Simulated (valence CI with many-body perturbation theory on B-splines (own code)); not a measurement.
E1 line list for Ds46+

Method: relativistic CI+MBPT: four valence electrons over a frozen Dirac-Fock core [Kr] 4d10 4f14, radial functions for each j: 11 s, 11 p, 10 d, 8 f, 5 g, 2 h, with the one-electron correlation potential Σ1, the two-electron term Σ2, the three-electron term Σ3, Breit, model QED; selected CI, second order for the rest, scaled by the run's own slope (own B-spline code, finite nucleus).

The last digits are not significant, and no measured levels were compared; by estimate large intervals hold to a few tenths of a per cent, small ones and those within an open d or f shell to about a per cent. The list stops below the first excitations out of the core. The start configuration was taken from a lighter ion of the sequence.

Lines 1 to 5 of 5 in falling wavelength, among levels below 2919500 cm⁻¹, chosen from the strongest by gf and those to the six lowest levels. Wavelengths and rates use the calculated energies. Electric multipoles are in the length gauge, E1 and E2 with the static RPA response of the core. Weak lines are less certain than strong ones. Lines between different terms over intervals too small for the method are left out, as are lines whose strength nearly cancels.

Levels are named by their leading jj configuration (3d3/2^4 stands for four electrons in 3d with j = 3/2), which in mixed levels can hold well under half, so a name can repeat and another be missing.

```json
{"λ vac (Å)": "119.0", "Upper": "(5s 5p1/2^2 5p3/2) J=2", "Lower": "(5s^2 5p1/2 5p3/2) J=2", "A (s⁻¹)": "2.28e+10", "S (a.u.)": "9.48e-02"}
{"λ vac (Å)": "115.3", "Upper": "(5s 5p1/2^2 5p3/2) J=2", "Lower": "(5s^2 5p1/2 5p3/2) J=1", "A (s⁻¹)": "2.43e+10", "S (a.u.)": "9.19e-02"}
{"λ vac (Å)": "107.2", "Upper": "(5s 5p1/2^2 5p3/2) J=1", "Lower": "(5s^2 5p1/2 5p3/2) J=2", "A (s⁻¹)": "6.59e+10", "S (a.u.)": "1.20e-01"}
{"λ vac (Å)": "104.2", "Upper": "(5s 5p1/2^2 5p3/2) J=1", "Lower": "(5s^2 5p1/2 5p3/2) J=1", "A (s⁻¹)": "1.81e+10", "S (a.u.)": "3.03e-02"}
{"λ vac (Å)": "35.00", "Upper": "(5s 5p1/2^2 5p3/2) J=1", "Lower": "(5s^2 5p1/2^2) J=0", "A (s⁻¹)": "2.37e+12", "S (a.u.)": "1.51e-01"}
```

Timing: the calculation behind this took 91 s of wall time on one thread of Arm Neoverse V1. The host was shared with other jobs, which can slow a run.
